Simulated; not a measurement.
Rb+, configuration [Kr].

Calculated with a radial shooting solver on a logarithmic mesh with Libxc functionals: scalar-relativistic Kohn-Sham, PBE, spin-polarised, spherical densities, point nucleus.

Energy parts (eV):
total: -81118.335
kinetic: 83078.826
electron-nucleus: -195288.443
Hartree: 33827.598
exchange-correlation: -2736.315

Orbitals (lengths in bohr, moments of r in powers of bohr; <r^-3> diverges for s and p1/2; r(max) is where P^2 peaks):
orbital	occ.	eigenvalue (eV)	<r>	r(max)	<r^2>	<r^-3>
1s	2	-15039.61	0.04029	0.02629	0.002187	-
2s	2	-2014.022	0.1778	0.1496	0.03729	-
2p	6	-1786.029	0.1551	0.1196	0.02943	1644
3s	2	-303.7823	0.5105	0.4509	0.2994	-
3p	6	-230.6563	0.5187	0.4465	0.3145	249.1
3d	10	-109.7430	0.5253	0.3932	0.3382	30.90
4s	2	-37.6310	1.453	1.261	2.408	-
4p	6	-21.6506	1.714	1.427	3.405	24.28

The highest occupied level is 4p at -21.651 eV. The density falls to 0.001 e/bohr^3 at r = 3.64 bohr.

The calculation behind this took 0.25 s (wall time) on one thread (processor not recorded).
